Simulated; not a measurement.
The numbers below are computed, except where a source is named.
All-electron atom: At3+ in [Hg] 6p2.

Level of theory: scalar-relativistic Kohn-Sham, PBE, spin-unpolarised, spherical densities, finite nucleus; Fermi nuclear charge, rms radius 5.5391 fm (a radial shooting solver on a logarithmic mesh with Libxc functionals).

Energy parts (hartree):
total: -22857.8489
kinetic: 26095.2495
electron-nucleus: -57168.3147
Hartree: 8625.3027
exchange-correlation: -410.0864

Orbitals (lengths in bohr, moments of r in powers of bohr; <r^-3> diverges for s and p1/2):
orbital  occ.  eigenvalue (hartree)  <r^-3>   <1/r>      <r^2>
1s          2             -3523.814       -   107.2  0.0003253
2s          2             -639.8160       -   25.21   0.004911
2p          6             -544.5709   34170   21.86   0.004236
3s          2             -156.9607       -   9.337    0.03151
3p          6             -129.9233    8038   8.373    0.03294
3d         10             -103.5447   952.5   7.834    0.02731
4s          2             -37.82158       -   4.040     0.1489
4p          6             -28.96231    2018   3.612     0.1713
4d         10             -19.07869   213.7   3.255     0.1903
4f         14              -8.26647   45.01   2.883     0.2070
5s          2              -7.96003       -   1.741     0.6957
5p          6              -5.40421   409.6   1.499     0.8992
5d         10              -2.55866   31.26   1.177      1.418
6s          2              -1.73664       -  0.6990      3.810
6p          2              -1.18726   57.60  0.5628      5.699

The highest occupied level is 6p at -32.307 eV. The electron density at the nucleus is 3.807e+06 e/bohr^3 (large components only). Summed over all electrons, <r^2> = 46.68 bohr^2, which gives a Langevin (diamagnetic) susceptibility term of -37 x 10^-6 cm^3/mol. The density falls to 0.001 e/bohr^3 at r = 3.77 bohr. For comparison, the ionisation energy in NIST's Atomic Spectra Database is 39.650 eV (semi-empirical). In exact Kohn-Sham theory the highest level is minus the ionisation energy, but local and semilocal functionals leave it too shallow, through self-interaction and a potential that decays too fast; potentials with the right tail come closer.

Beside tabulated values, note that spin-unpolarised runs miss the spin-polarisation part of the exchange energy of open shells, and scalar-relativistic runs lack spin-orbit coupling.

The run behind this took 0.22 s of wall time on one thread (processor not recorded).
